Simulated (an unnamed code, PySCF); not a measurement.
AlClH₅NO₂, neutral, multiplicity 1. Atoms are numbered in the order given.

```xyz
10

Al    -0.2707    -0.2596     0.0000
Cl     1.8430     0.1269     0.0000
O     -0.9440    -0.7668     1.5029
H     -0.6437    -1.5246     2.0093
O     -0.9440    -0.7668    -1.5029
H     -0.6437    -1.5246    -2.0093
N     -1.0941     1.5594     0.0000
H     -1.6806     1.6546    -0.8326
H     -1.6806     1.6546     0.8326
H     -0.4021     2.3111     0.0000
```

Geometry: r2SCAN-D4/def2-SVP. The structure was generated by enumeration; whether it is a known compound was not checked. The values are those of a single conformer.

Vertical ionisation energy (IE) and electron affinity (EA) in eV. Rows of orbital energies are one-electron estimates. Where ΔSCF, EOM or ADC give a negative EA the extra electron is unbound and the value depends on the basis.

```tsv
level	IE	EA
−ε(HOMO), −ε(LUMO), B3LYP/def2-TZVP (PySCF)	7.57	0.43
−ε(HOMO), −ε(LUMO), PBE/def2-TZVP (PySCF)	6.22	0.90
ΔSCF, CAM-B3LYP/def2-SVPD (unnamed code), final states of multiplicity 2 and 2	10.46	-0.63
ΔSCF, PBE/def2-SVPD (unnamed code), final states of multiplicity 2 and 2	9.48	-0.36
```

What vertical singlet–triplet gap does ΔSCF give with CAM-B3LYP/def2-SVPD (unnamed code) and with PBE/def2-SVPD (unnamed code)? (An estimate is asked for; the answer gives what the named calculation found.)

6.91 and 5.65 eV (triplet above singlet where positive).
